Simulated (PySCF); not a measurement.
**Core binding energy against partial charge**

Species: C₄H₂N₂S.
Bonds: C1–C2 (triple), C2–C3, C3–C4 (aromatic), C4–S5 (aromatic), S5–N6 (aromatic), N6–N7 (aromatic), C3–N7 (aromatic). Hydrogens: H8 on C1; H9 on C4.

Binding energies: delta-SCF UKS SCAN, pcX-2 on the ionised atom, pcseg-1 elsewhere, spin-free X2C (PySCF 2.14.0). Charges: PBE0/pcSseg-1 ground-state density, for the ionised atom.

```csv
atom,environment,C 1s (eV),Mulliken (e),IAO (e),Hirshfeld (e),ESP (e)
C1,terminal alkyne carbon,290.55,-0.311,-0.197,-0.082,-0.031
C2,alkyne carbon,291.18,+0.454,-0.028,-0.047,-0.658
C4,aromatic CH next to a ring sulfur,291.61,-0.335,-0.324,-0.066,-0.597
C3,substituted aromatic carbon,292.50,+0.023,+0.043,+0.029,+1.053
```

Problem. How well does each charge scheme correlate with the binding energies over these sites?

Solution. Hirshfeld: r = 0.89, slope 14.9 eV per e; ESP: r = 0.62, slope 0.6 eV per e; IAO: r = 0.45, slope 2.2 eV per e; Mulliken: r = 0.14, slope 0.3 eV per e. Hirshfeld charges have the highest r, on only 4 points.

Problem. The point-charge model writes a binding energy as kq + V + constant, with V the potential of the other atoms' charges at the site. What does it give with the IAO charges?

Solution. V = Σ 14.40 eV Å × q/r over all other atoms: +2.31 eV at C1, -1.47 eV at C2, +4.58 eV at C4, -2.84 eV at C3. Fitting binding energy − V to q gives k = 22.8 eV per e and leaves an rms residual of 0.72 eV, against 0.63 eV for the fit on q alone. The model has no term for differences in relaxation between sites.

Spin contamination (⟨S²⟩ against 0.75 for a pure doublet) is marked for C 1s of C2 (0.86), which makes this value less certain. Isolated species at its GFN2-xTB geometry, gas phase.

Of two timed runs behind this (inputs of 9 atoms), the shorter took 11 s of wall time and the longer 55 s, on one thread of Arm Neoverse V1. For example: PBE0/pcSseg-1 NMR shielding, 11 s. The hosts were shared with other jobs, which can slow a run.
